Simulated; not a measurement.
Relaxation of C2H7AlBF (12 atoms, charge 0, multiplicity 1), to a largest force component of 0.02 eV/Å in at most 50 steps.

Level of theory: RKS PBE0-D4/STO-3G.

```xyz
12
Properties=species:S:1:pos:R:3:forces:R:3
C -1.106 0.701 -0.397 -1.19 -0.10 3.43
C -0.039 -0.298 -0.396 2.97 3.08 -1.00
Al 0.082 -1.172 1.385 0.87 -0.40 1.44
B 1.440 0.375 -0.777 -3.14 -4.05 1.23
F 1.904 1.445 -0.005 -1.85 6.11 1.42
H -0.963 1.562 0.337 0.05 -0.62 -1.39
H -2.098 0.263 -0.168 -0.20 0.24 -0.66
H 2.555 0.442 -0.428 3.74 -4.10 1.26
H -0.262 -1.071 -1.095 -0.27 -1.46 -0.81
H 1.215 -2.306 1.665 -1.70 1.47 -0.61
H -0.887 -0.750 2.598 1.16 -0.44 -1.72
H 1.991 -0.028 -1.689 -0.44 0.25 -2.58
```

**Question.** Where does it end, and by what steps?

**Answer.** The run converged. Limits of this set-up: minimal basis. After 26 steps the energy has fallen by 8.001 eV; H8 moved furthest, 1.37 Å. Joined: C1–Al3, Al3–B4, Al3–H8.

```json
{"step": "0", "energy less start (eV)": "0.0000", "largest force component (eV/Å)": "6.113", "accepted": "yes"}
{"step": "1", "energy less start (eV)": "-2.5250", "largest force component (eV/Å)": "3.768", "accepted": "yes"}
{"step": "2", "energy less start (eV)": "-4.0745", "largest force component (eV/Å)": "3.640", "accepted": "yes"}
{"step": "3", "energy less start (eV)": "-5.3518", "largest force component (eV/Å)": "3.749", "accepted": "yes"}
{"step": "4", "energy less start (eV)": "-6.0778", "largest force component (eV/Å)": "2.405", "accepted": "yes"}
{"step": "5", "energy less start (eV)": "-6.3173", "largest force component (eV/Å)": "2.119", "accepted": "yes"}
{"step": "6", "energy less start (eV)": "-6.5982", "largest force component (eV/Å)": "1.287", "accepted": "yes"}
{"step": "7", "energy less start (eV)": "-6.8941", "largest force component (eV/Å)": "0.709", "accepted": "yes"}
{"step": "8", "energy less start (eV)": "-7.2414", "largest force component (eV/Å)": "0.716", "accepted": "yes"}
{"step": "9", "energy less start (eV)": "-7.5907", "largest force component (eV/Å)": "1.277", "accepted": "yes"}
{"step": "10", "energy less start (eV)": "-7.8378", "largest force component (eV/Å)": "1.408", "accepted": "yes"}
{"step": "11", "energy less start (eV)": "-7.9171", "largest force component (eV/Å)": "0.532", "accepted": "yes"}
{"step": "12", "energy less start (eV)": "-7.9452", "largest force component (eV/Å)": "0.307", "accepted": "yes"}
{"step": "13", "energy less start (eV)": "-7.9582", "largest force component (eV/Å)": "0.154", "accepted": "yes"}
{"step": "14", "energy less start (eV)": "-7.9648", "largest force component (eV/Å)": "0.118", "accepted": "yes"}
{"step": "15", "energy less start (eV)": "-7.9699", "largest force component (eV/Å)": "0.157", "accepted": "yes"}
{"step": "16", "energy less start (eV)": "-7.9739", "largest force component (eV/Å)": "0.171", "accepted": "yes"}
{"step": "17", "energy less start (eV)": "-7.9796", "largest force component (eV/Å)": "0.360", "accepted": "yes"}
{"step": "18", "energy less start (eV)": "-7.9844", "largest force component (eV/Å)": "0.433", "accepted": "yes"}
{"step": "19", "energy less start (eV)": "-7.9900", "largest force component (eV/Å)": "0.557", "accepted": "yes"}
{"step": "20", "energy less start (eV)": "-7.9941", "largest force component (eV/Å)": "0.394", "accepted": "yes"}
{"step": "21", "energy less start (eV)": "-7.9990", "largest force component (eV/Å)": "0.121", "accepted": "yes"}
{"step": "22", "energy less start (eV)": "-7.9990", "largest force component (eV/Å)": "0.110", "accepted": "yes"}
{"step": "23", "energy less start (eV)": "-7.9994", "largest force component (eV/Å)": "0.141", "accepted": "yes"}
{"step": "24", "energy less start (eV)": "-8.0006", "largest force component (eV/Å)": "0.073", "accepted": "yes"}
{"step": "25", "energy less start (eV)": "-8.0007", "largest force component (eV/Å)": "0.024", "accepted": "yes"}
{"step": "26", "energy less start (eV)": "-8.0007", "largest force component (eV/Å)": "0.015", "accepted": "yes"}
```

```xyz
12
Properties=species:S:1:pos:R:3
C -1.108 0.332 -0.066
C -0.033 -0.133 -0.764
Al 0.518 -0.835 1.200
B 1.490 0.469 -0.600
F 1.579 1.795 -0.377
H -1.033 1.239 0.548
H -2.118 -0.088 -0.167
H 1.891 -0.182 0.597
H -0.215 -1.000 -1.418
H 0.495 -2.313 1.005
H 0.128 -0.067 2.418
H 2.241 -0.054 -1.345
```

The run took 44 s on 1 thread of Intel(R) Xeon(R) 6975P-C (Granite Rapids), with other jobs on the host, peak memory 0.16 GiB.
